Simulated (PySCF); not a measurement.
# Telling isomers of C₇H₁₄P₂ apart by NMR

[PySCF 2.14: GFN2-xTB geometry; GIAO PBE0/pcSseg-1 shieldings; non-relativistic Hamiltonian; no solvent; one conformer; fast rotation and ring inversion assumed for equivalent nuclei]

Chemical shifts δ = σref − σ; 1H (σ = 31.72 ppm), 13C (σ = 186.93 ppm) vs TMS, all at this level. Splittings of carbon signals by F and P are missing where no couplings were computed. Where no couplings were computed, multiplicities follow the n + 1 count of equivalent neighbours, and m marks all less simple cases (inequivalent or close neighbours, rings, F or P nearby). Shifts are as computed. Against solution values, carbons near 30 ppm lie about +3 ppm off and those near 130 ppm about +5 ppm. Of 1211 compounds with measured shifts, 218 miss one by over three times the rms of a fit or turn the order of signals round; such compounds aren't used in these exercises.

(1) Tabulate the signals of `C=C/P=P\C(C)(C)CC`, `C1CP(C2CC2)CCP1`, `C=CP1CCP(C)CC1` and their relative energies.

(2) What is the quickest way to tell C=C/P=P\C(C)(C)CC from C1CP(C2CC2)CCP1?

(3) What is the quickest way to tell C1CP(C2CC2)CCP1 from C=CP1CCP(C)CC1?

(4) What is the quickest way to tell C=C/P=P\C(C)(C)CC from C=CP1CCP(C)CC1?

Answers

(1) 
| SMILES | carbon types | δC | δH | E rel. (kcal/mol) |
| --- | --- | --- | --- | --- |
| C=C/P=P\C(C)(C)CC | 1×C 1×CH 2×CH2 3×CH3 | 153.8, 132.0, 59.4, 42.3, 28.8, 13.7 | 7.92 (m, 1H), 6.21 (m, 1H), 5.75 (m, 1H), 1.67 (m, 2H), 1.50 (m, 6H), 1.23 (t, 3H) | 18.4 |
| C1CP(C2CC2)CCP1 | 1×CH 6×CH2 | 31.2, 21.4, 14.9, 4.9 | 3.54 (m, 1H), 2.01 (m, 4H), 1.90 (m, 4H), 0.67 (m, 2H), 0.35 (m, 1H), 0.30 (m, 2H) | 4.6 |
| C=CP1CCP(C)CC1 | 1×CH 5×CH2 1×CH3 | 152.6, 125.6, 31.9, 29.1, 17.4 | 6.59 (m, 1H), 5.91 (m, 1H), 5.47 (m, 1H), 1.95 (m, 4H), 1.73 (m, 4H), 1.04 (m, 3H) | 0.0 |

Energies are electronic energies at PBE0/pcSseg-1 on these geometries, without zero-point or thermal terms, each for the one conformer computed, which needn't be the lowest.

(2) Count the carbon signals: 6 against 4. The first has an alkene CH at 153.8 ppm, the second a three-membered-ring carbon (CH) at 14.9 ppm. Their most deshielded carbons lie at 153.8 and 31.2 ppm. In the proton spectra the most deshielded non-exchanging signals are 7.92 (m, 1H) and 3.54 (m, 1H).

(3) Count the carbon signals: 4 against 5. The first has a three-membered-ring carbon (CH) at 14.9 ppm, the second an alkene CH at 152.6 ppm. Their most deshielded carbons lie at 31.2 and 152.6 ppm. In the proton spectra the most deshielded non-exchanging signals are 3.54 (m, 1H) and 6.59 (m, 1H).

(4) Count the carbon signals: 6 against 5. The first has a fully substituted sp3 carbon bonded to P (C) at 59.4 ppm, the second an sp3 CH2 bonded to P at 29.1 ppm. Their most deshielded carbons lie at 153.8 and 152.6 ppm. In the proton spectra the most deshielded non-exchanging signals are 7.92 (m, 1H) and 6.59 (m, 1H).

Cost: 3 timed runs behind this (PBE0/pcSseg-1 NMR shielding; inputs of 23 atoms) needed 54 s to 2.6 min of wall time each, on one thread of Arm Neoverse V2 (where recorded). Some hosts were shared, so the times are rough.
